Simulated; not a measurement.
Values are calculated unless marked as measured or tabulated.
Th I, 90 electrons, occupied as [Rn] 6d2 7s2.

Code: a radial shooting solver on a logarithmic mesh with Libxc functionals. Model: scalar-relativistic Kohn-Sham, SOGGA, spin-unpolarised, spherical densities, point nucleus.

Energy parts (hartree):
total: -26440.3377
kinetic: 30854.8357
electron-nucleus: -66722.3145
Hartree: 9873.3411
exchange-correlation: -446.2000

Orbitals (lengths in bohr, moments of r in powers of bohr; r(max) is where P^2 peaks):
1s: occ. 2; eigenvalue (hartree) -4043.440; r(max) 0.008439; <1/r> 118.3; <r> 0.01409
2s: occ. 2; eigenvalue (hartree) -749.7895; r(max) 0.04992; <1/r> 27.84; <r> 0.05919
2p: occ. 6; eigenvalue (hartree) -627.2098; r(max) 0.04243; <1/r> 23.48; <r> 0.05487
3s: occ. 2; eigenvalue (hartree) -187.9104; r(max) 0.1412; <1/r> 10.28; <r> 0.1527
3p: occ. 6; eigenvalue (hartree) -153.7052; r(max) 0.1435; <1/r> 9.043; <r> 0.1565
3d: occ. 10; eigenvalue (hartree) -123.0986; r(max) 0.1171; <1/r> 8.412; <r> 0.1422
4s: occ. 2; eigenvalue (hartree) -47.23085; r(max) 0.3148; <1/r> 4.474; <r> 0.3317
4p: occ. 6; eigenvalue (hartree) -36.05245; r(max) 0.3356; <1/r> 3.952; <r> 0.3566
4d: occ. 10; eigenvalue (hartree) -24.48716; r(max) 0.3391; <1/r> 3.569; <r> 0.3708
4f: occ. 14; eigenvalue (hartree) -12.10175; r(max) 0.2962; <1/r> 3.221; <r> 0.3703
5s: occ. 2; eigenvalue (hartree) -10.40459; r(max) 0.6595; <1/r> 1.997; <r> 0.6971
5p: occ. 6; eigenvalue (hartree) -6.99726; r(max) 0.7326; <1/r> 1.725; <r> 0.7849
5d: occ. 10; eigenvalue (hartree) -3.33623; r(max) 0.8343; <1/r> 1.420; <r> 0.9289
6s: occ. 2; eigenvalue (hartree) -1.68531; r(max) 1.411; <1/r> 0.8575; <r> 1.534
6p: occ. 6; eigenvalue (hartree) -0.85532; r(max) 1.677; <1/r> 0.6882; <r> 1.877
7s: occ. 2; eigenvalue (hartree) -0.16058; r(max) 3.521; <1/r> 0.3098; <r> 4.049
6d: occ. 2; eigenvalue (hartree) -0.11138; r(max) 2.427; <1/r> 0.4112; <r> 3.144

The highest occupied level is 6d at -3.031 eV. The density falls to 0.001 e/bohr^3 at r = 5.46 bohr. For comparison, the ionisation energy in NIST's Atomic Spectra Database is 6.307 eV (measured). In exact Kohn-Sham theory the highest level is minus the ionisation energy, but local and semilocal functionals leave it too shallow, through self-interaction and a potential that decays too fast; potentials with the right tail come closer. Summed over all electrons, <r^2> = 109.8 bohr^2, which gives a Langevin (diamagnetic) susceptibility term of -87 x 10^-6 cm^3/mol.

Beside tabulated values, note that spin-unpolarised runs miss the spin-polarisation part of the exchange energy of open shells, and scalar-relativistic runs lack spin-orbit coupling.

Run time: the calculation behind this took 0.25 s of wall time on one thread (processor not recorded).
